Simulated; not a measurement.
Ca, configuration [Ne] 3s1 3p6 4s2 4p1 (not the ground configuration). Method: non-relativistic Kohn-Sham, r2SCAN, spin-polarised, spherical densities, point nucleus; open shells are filled with parallel spins first; meta-GGA in the generalised Kohn-Sham scheme; computed with a radial shooting solver on a logarithmic mesh with Libxc functionals.

Local quantities along the radius. ELF = 1/(1 + alpha^2) is the electron localisation function; alpha = (tau - tau_W)/tau_unif compares the Pauli kinetic energy density with that of the uniform gas (summed over spins); r v_xc is r times the local exchange-correlation potential of spin up (hartree bohr, multiplicative part alone); s = |grad rho|/(2 (3 pi^2)^(1/3) rho^(4/3)) is the reduced gradient.

r (bohr)    ELF    alpha    r v_xc       s
0.004355  1.000  0.01374   -0.1151  0.3926
0.00499   1.000  0.01421   -0.1266  0.3959
0.005717  1.000  0.01478   -0.1394  0.3997
0.006549  1.000  0.01546   -0.1538  0.4040
0.007503  1.000  0.01628   -0.1700  0.4091
0.008666  1.000  0.01733   -0.1891  0.4153
0.009928  1.000  0.01856   -0.2091  0.4221
0.01137   1.000  0.02007   -0.2312  0.4300
0.01303   1.000  0.02196   -0.2555  0.4392
0.01493   0.999  0.02435   -0.2820  0.4500
0.0171    0.999  0.02741   -0.3106  0.4626
0.01975   0.999  0.03168   -0.3432  0.4782
0.02263   0.999  0.03707   -0.3759  0.4957
0.02593   0.998  0.04439   -0.4103  0.5161
0.02971   0.997  0.05456   -0.4460  0.5401
0.03403   0.995  0.06907   -0.4827  0.5683
0.03899   0.992  0.09034   -0.5201  0.6012
0.04503   0.985   0.1248   -0.5606  0.6416
0.05159   0.970   0.1762   -0.6003  0.6847
0.05911   0.938   0.2581   -0.6407  0.7311
0.06772   0.868   0.3905   -0.6710  0.7760
0.07758   0.735   0.6011   -0.6527  0.8094
0.0896    0.533   0.9361   -0.5516  0.8120
0.1027    0.362    1.329   -0.5179  0.7585
0.1176    0.271    1.641   -0.5745  0.6400
0.1347    0.265    1.664   -0.6704  0.4867
0.1544    0.341    1.389   -0.6756  0.3600
0.1769    0.488    1.024   -0.8132  0.2999
0.2043    0.657   0.7221   -0.9244  0.3080
0.234     0.770   0.5469   -0.9726  0.3606
0.2681    0.830   0.4529   -0.9991  0.4412
0.3072    0.851   0.4192    -1.035  0.5454
0.3519    0.833   0.4475    -1.044  0.6754
0.4032    0.746   0.5828   -0.9973  0.8307
0.4656    0.495    1.010   -0.6630  0.9908
0.5335    0.207    1.956   -0.6546   1.016
0.6112    0.108    2.868   -0.6888  0.7533
0.7002    0.164    2.261   -0.5587  0.3830
0.8022    0.421    1.172    -1.017  0.2518
0.9265    0.709   0.6401    -1.097  0.3302
1.061     0.809   0.4855    -1.098  0.4752
1.216     0.814   0.4787    -1.127  0.6526
1.393     0.742   0.5900    -1.103  0.8637
1.596     0.545   0.9133   -0.9376   1.102
1.829     0.243    1.767   -0.5849   1.290
2.112     0.087    3.232   -0.6388   1.179
2.42      0.098    3.030   -0.7137  0.7728
2.772     0.335    1.411   -0.8348  0.5487
3.176     0.699   0.6560   -0.8485  0.5994
3.639     0.854   0.4129   -0.9373  0.7823
4.169     0.873   0.3819   -0.9384   1.044
4.814     0.822   0.4655   -0.9046   1.422
5.516     0.704   0.6485   -0.8247   1.939
6.319     0.500    1.000   -0.6221   2.721
7.24      0.251    1.727   -0.1653   3.964
8.295     0.082    3.352   -0.1732   5.981
9.503     0.021    6.870   -0.1989   9.407
10.97     0.004    15.91   -0.1449   16.06
12.57     0.001    38.99  -0.08915   28.34

On this mesh the ELF has minima near r = 0.13, 0.61, 2.1 bohr, which separate the shells, and maxima near 0.31 (0.85), 1.2 (0.81), 4.2 (0.87).

Timing: the run behind this took 0.17 s of wall time on one thread (processor not recorded).
